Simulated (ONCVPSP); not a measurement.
**actinium (Ac), ONCV: configuration errors across variants**

```
Element                 : actinium (Ac)
Generator               : ONCVPSP 4.0.1
Type                    : optimised norm-conserving Vanderbilt (ONCV)
Functional              : PBE
Relativity              : fully relativistic
Frozen core             : [Xe] 4f14 5d10
Valence charge          : 11
Reference configuration : 6s2 6p6 6d1 7s1.75 7p0.25
Partial waves           : 6s+7s: rc 2.75 bohr, ncon 4, nbas 8, qcut 3.6 1/bohr, 2 projectors; 6p+7p: rc 2.80 bohr, ncon 4, nbas 8, qcut 6.2 1/bohr, 2 projectors; 6d: rc 2.75 bohr, ncon 3, nbas 8, qcut 6.1 1/bohr, local; f scattering state at 0.17 Ha: rc 4.00 bohr, ncon 4, nbas 9, qcut 2.6 1/bohr, 2 projectors, debl 0.4 Ha
Local potential         : the d channel
Core correction         : Teter function, fcfact 1.75, rcfact 1.7
```

Open shells are filled in proportion to 2j + 1.

In the f channel the program set the typed energies aside and used -0.000, 0.400 Ha (j = l + 1/2; the other j can differ).

All-electron excitation energies from the reference (eV): (1) 6s2 6p6 6d1 7s2 7p0 -0.682; (2) 6s2 6p6 6d1 7s1 7p0 5.578; (3) 6s2 6p6 6d1 7s0 7p0 16.817; (4) 6s2 6p6 6d0 7s2 7p0 4.426.

4 further variants failed, have other tests or another functional or relativity, and are left out.

Errors AE − PS in meV (a dash: test not solved or not reliable):

| change | (1) | (2) | (3) | (4) | bound ghosts | GHOST(+) flags above zero |
| --- | --- | --- | --- | --- | --- | --- |
| base | -0.2 | -2.9 | -29 | -0.9 | none | none |
| core correction Teter function, fcfact 4, rcfact 1.5 | -0.1 | -2.0 | -18 | +0.3 | none | none |
| f: qcut 2.2 | -0.2 | -2.9 | -29 | -0.9 | none | none |
| f: rc 3.1 | -0.2 | -2.9 | -29 | -0.9 | none | none |
| core correction Teter function, fcfact 1.75, rcfact 1.98 | -0.4 | -9.1 | -97 | -8.2 | none | none |
| p: qcut 6.4 | -0.2 | -2.9 | -29 | -0.9 | none | none |

Q: Give the same row for: s: qcut 2.3; p: qcut 4; d: qcut 3.9; f: qcut 1.7.

A: -0.1, -2.9, -29, -2.4; bound ghosts: none; GHOST(+) flags above zero: none.

Run times: 7 timed runs behind this took 11 to 13 s of wall time each (median 12 s), on one thread (processor not recorded).
